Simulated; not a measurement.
Basis sets compared for InMe2Ph (C8H11In). The state is a singlet with charge 0. Geometry PBE-D4/def2-SVP. The program on 4 threads of Arm Neoverse V2 on a shared host; times are rough, and most runs start from earlier orbitals.

Cartesian coordinates in Å:
```
In 0.330 -1.563 -0.370
C 2.004 -1.980 -1.714
H 2.426 -1.048 -2.136
H 1.677 -2.637 -2.545
H 2.802 -2.511 -1.157
C -0.929 -3.124 0.506
H -1.631 -2.705 1.252
H -0.300 -3.895 0.994
H -1.514 -3.621 -0.294
C -0.109 0.516 0.122
C -1.148 0.849 1.020
C -1.433 2.187 1.340
C -0.679 3.221 0.762
C 0.358 2.913 -0.133
C 0.638 1.573 -0.446
H -1.753 0.052 1.484
H -2.247 2.425 2.043
H -0.901 4.271 1.011
H 0.951 3.723 -0.588
H 1.457 1.353 -1.152
```

In the def2 sets In takes a core potential; there is no spin–orbit coupling.

Binding counts from free atoms (In doublet, C triplet, H doublet) in the same basis, without a counterpoise term.

| level | functions | energy (Eh) | HOMO (eV) | LUMO (eV) | binding per atom (eV) | wall time |
| --- | --- | --- | --- | --- | --- | --- |
| PBE-D4/def2-SVP | 193 | -500.9529 | -5.81 | -1.91 | 4.55 | 2.9 s |
| PBE0-D4/def2-SVP | 193 | -500.9944 | -7.04 | -1.19 | 4.48 | 4.4 s |

Task: Estimate the rows for PBE-D4/def2-TZVP (with forces), PBE0-D4/def2-TZVP.

Result: 
```
                         level  functions  energy (Eh)  HOMO (eV)  LUMO (eV)  binding per atom (eV)  wall time
PBE-D4/def2-TZVP (with forces)        364    -501.2964      -5.87      -2.00                   4.51      7.5 s
             PBE0-D4/def2-TZVP        364    -501.3303      -7.06      -1.25                   4.44       11 s
```
